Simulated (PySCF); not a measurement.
Isomers of C6H8FNO2, mass 145.054 u with the commonest isotopes. The calculation used PBE0/pcSseg-1 in PySCF (dipole) on a GFN2-xTB geometry, gas phase. One conformer each, none proved a minimum here; rigid rotors.

**Question.** Order these by rotational constant C, smallest first.
A. `[CH3:1][O:2][CH2:3][C@@:4]1([C:5]#[N:6])[CH2:7][C@H:8]([F:9])[O:10]1` with C1–O2–C3–C4 -171°, O2–C3–C4–C5 -168°
B. `[CH3:1][O:2][CH2:3][CH2:4][C@@:5]1([C:6]#[N:7])[O:8][C@@H:9]1[F:10]` with C1–O2–C3–C4 81°, O2–C3–C4–C5 65°, C3–C4–C5–C6 77°
C. `[CH3:1][O:2][CH2:3][C@@:4]1([C:5]#[N:6])[O:7][C@H:8]1[CH2:9][F:10]` with C1–O2–C3–C4 -172°, O2–C3–C4–C5 85°, O7–C8–C9–F10 -120°

**Answer.** C (697.5 MHz), A (729.4 MHz), B (797.8 MHz).

**Question.** Order these by out-of-plane moment Σ m c² = (Ia + Ib − Ic)/2, smallest first.
A. `[CH3:1][O:2][CH2:3][C@@:4]1([C:5]#[N:6])[CH2:7][C@H:8]([F:9])[O:10]1` with C1–O2–C3–C4 -171°, O2–C3–C4–C5 -168°
B. `[NH2:1][C:2](=[O:3])[C:4]1=[CH:5][C@@H:6]([F:7])[CH2:8][O:9][CH2:10]1` with H–N1–C2–O3 2° and 173°, N1–C2–C4–C5 -40°, C4–C5–C6–F7 -113°, C5–C6–C8–O9 -39°, C6–C8–O9–C10 62°, C8–O9–C10–C4 -52°
C. `[CH3:1][O:2][CH2:3][C@@:4]1([CH2:5][C:6]#[N:7])[O:8][C@@H:9]1[F:10]` with C1–O2–C3–C4 -178°, O2–C3–C4–C5 66°, C3–C4–C5–C6 61°
D. `[CH3:1][O:2][CH2:3][C@@:4]1([C:5]#[N:6])[O:7][C@H:8]1[CH2:9][F:10]` with C1–O2–C3–C4 -172°, O2–C3–C4–C5 85°, O7–C8–C9–F10 -120°
E. `[CH3:1][O:2][CH2:3][CH2:4][C@@:5]1([C:6]#[N:7])[O:8][C@@H:9]1[F:10]` with C1–O2–C3–C4 81°, O2–C3–C4–C5 65°, C3–C4–C5–C6 77°

**Answer.** B (29.90 u·Å²), A (41.24 u·Å²), D (57.90 u·Å²), C (59.63 u·Å²), E (78.72 u·Å²).

**Question.** Order these by rotational constant A, largest first.
A. `[CH3:1][C@@:2]1([F:3])[CH2:4][O:5][C@H:6]([C:7]#[N:8])[CH2:9][O:10]1` with C1–C2–C4–O5 172°, C2–C4–O5–C6 -53°, C4–O5–C6–C7 179°, O5–C6–C9–O10 -59°
B. `[CH3:1][O:2][CH2:3][C@@:4]1([C:5]#[N:6])[CH2:7][C@H:8]([F:9])[O:10]1` with C1–O2–C3–C4 -171°, O2–C3–C4–C5 -168°
C. `[NH2:1][C:2](=[O:3])[C:4]1=[CH:5][C@@H:6]([F:7])[CH2:8][O:9][CH2:10]1` with H–N1–C2–O3 2° and 173°, N1–C2–C4–C5 -40°, C4–C5–C6–F7 -113°, C5–C6–C8–O9 -39°, C6–C8–O9–C10 62°, C8–O9–C10–C4 -52°
D. `[CH3:1][O:2][CH2:3][CH2:4][C@@:5]1([C:6]#[N:7])[O:8][C@@H:9]1[F:10]` with C1–O2–C3–C4 81°, O2–C3–C4–C5 65°, C3–C4–C5–C6 77°
E. `[CH3:1][O:2][CH2:3][C@@:4]1([C:5]#[N:6])[O:7][C@H:8]1[CH2:9][F:10]` with C1–O2–C3–C4 -172°, O2–C3–C4–C5 85°, O7–C8–C9–F10 -120°

**Answer.** A (3287 MHz), C (2476 MHz), D (1897 MHz), B (1787 MHz), E (1383 MHz).

```json
{"SMILES": "COC[C@@]1(C#N)O[C@H]1CF", "point group": "C1", "Ia (u·Å²)": "365.37", "Ib (u·Å²)": "475.02", "Ic (u·Å²)": "724.59", "κ": "0.07", "μa (D)": "0.73", "μb (D)": "4.31", "μc (D)": "1.64"}
{"SMILES": "COCC[C@@]1(C#N)O[C@@H]1F", "point group": "C1", "Ia (u·Å²)": "266.45", "Ib (u·Å²)": "524.45", "Ic (u·Å²)": "633.46", "κ": "-0.70", "μa (D)": "5.27", "μb (D)": "0.59", "μc (D)": "2.24"}
{"SMILES": "COC[C@@]1(C#N)C[C@H](F)O1", "point group": "C1", "Ia (u·Å²)": "282.86", "Ib (u·Å²)": "492.47", "Ic (u·Å²)": "692.84", "κ": "-0.44", "μa (D)": "4.75", "μb (D)": "1.99", "μc (D)": "1.51"}
{"SMILES": "NC(=O)C1=C[C@@H](F)COC1", "point group": "C1", "Ia (u·Å²)": "204.08", "Ib (u·Å²)": "556.90", "Ic (u·Å²)": "701.19", "κ": "-0.79", "μa (D)": "0.16", "μb (D)": "2.48", "μc (D)": "0.72"}
{"SMILES": "C[C@@]1(F)CO[C@H](C#N)CO1", "point group": "C1", "Ia (u·Å²)": "153.74", "Ib (u·Å²)": "596.56", "Ic (u·Å²)": "634.02", "κ": "-0.96", "μa (D)": "3.65", "μb (D)": "0.14", "μc (D)": "2.71"}
{"SMILES": "COC[C@@]1(CC#N)O[C@@H]1F", "point group": "C1", "Ia (u·Å²)": "367.03", "Ib (u·Å²)": "448.94", "Ic (u·Å²)": "696.70", "κ": "0.23", "μa (D)": "1.70", "μb (D)": "4.02", "μc (D)": "0.65"}
```

Run times: 6 timed runs behind this (PBE0/pcSseg-1 NMR shielding; inputs of 18 atoms) needed 28 to 46 s of wall time each (median 36 s), on one thread of Arm Neoverse V1 or Arm Neoverse V2 (where recorded). Some hosts were shared with other jobs, which can slow a run.
